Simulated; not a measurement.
Consider the formal exchange of groups at a C–B bond: `OBC#CO` + GeH₄ → `OC#[C][GeH3]` + `BO`.

Computed with an electronic-structure code on PBE0-D4/def2-TZVP structures; ΔE is electronic, products minus reactants. CBS: MP2 limit from def2 TZ/QZ plus the TZ coupled-cluster correction, frozen cores. This one scheme is used for every species. Functionals use def2-TZVPP. HSE06 is defined as in plane-wave codes. For Ge outer-core shells are correlated without core-valence functions, which leaves a few kJ/mol of doubt a bond. Scalar relativity is left out up to krypton. Each species was taken in one conformer, which may not be the lowest.

```
         level  ΔE (kJ/mol)  difference from CCSD(T)/CBS
       BLYP-D4         53.5                         13.7
       ωB97M-V         44.6                          4.8
           PBE         55.9                         16.1
          BLYP         54.1                         14.3
          PBE0         50.7                         10.9
       r2SCAN0         50.0                         10.2
         HSE06         50.9                         11.1
   HF/def2-SVP         43.0                          3.2
  MP2/def2-SVP         43.4                          3.6
MP2/def2-QZVPP         36.2                         -3.6
   CCSD(T)/CBS         39.8                            0
```

Largest T1 diagnostic among the species: 0.015.

From PBE to PBE0 (25 % exact exchange), in def2-TZVPP and without D4, ΔE moves by −5.1 kJ/mol. At CCSD(T), def2-SVP lies +5.5 kJ/mol from the extrapolated value and def2-TZVPP −2.8 kJ/mol.

CCSD(T)/CBS has its own doubt, a few kJ/mol and more with outer-core shells, so smaller differences from it don't rank the levels.

Wall times of runs on species here (5 to 8 atoms): BLYP-D4/def2-TZVPP single point (4 runs), 0.6 to 2.4 s each; CCSD(T)/def2-SVP single point (4 runs), 0.3 to 6 s each; wB97M-V/def2-TZVPP single point (4 runs), 2.7 to 13 s each; PBE0-D4/def2-TZVP relaxation (4 runs), 2.5 to 25 s each; CCSD(T)/def2-QZVPP single point (2 runs), 33 to 37 s each; PBE0-D4/def2-TZVP vibrational analysis (4 runs), 13 s to 2.1 min each. They ran on 2 threads of Arm Neoverse V1 or Arm Neoverse V2 (where recorded). Some hosts were shared, and the program was a development build.
